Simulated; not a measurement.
Results of a calculation; reference values are marked as such.
Isoelectronic series with 51 electrons, all held in the configuration [Kr] 4d10 4f5, which need not be the ground one along the series. Code: a radial shooting solver on a logarithmic mesh with Libxc functionals. Model: scalar-relativistic Kohn-Sham, r2SCAN, spin-unpolarised, spherical densities, finite nucleus; meta-GGA in the generalised Kohn-Sham scheme; Fermi nuclear charge, rms radius of each element as measured or else 0.836 A^(1/3) + 0.57 fm. Total energies (hartree) and orbital eigenvalues (eV) (* marks an orbital that is empty in some or all of the ions):

ion	E (hartree)	5p*	5s*	4f	4d	4p	4s
Md50+	-33953.4956	-1978.099	-2205.735	-2691.187	-3105.835	-3559.566	-4099.459
Sg55+	-38330.7871	-2349.690	-2638.876	-3205.550	-3663.815	-4187.358	-4869.071
Rg60+	-43113.1381	-2755.176	-3122.660	-3762.945	-4267.837	-4870.834	-5733.431
Lv65+	-48353.5012	-3195.497	-3663.027	-4363.411	-4918.339	-5611.823	-6706.222

Run times: 4 timed runs behind this needed 0.11 to 0.12 s of wall time each, on one thread (processor not recorded).
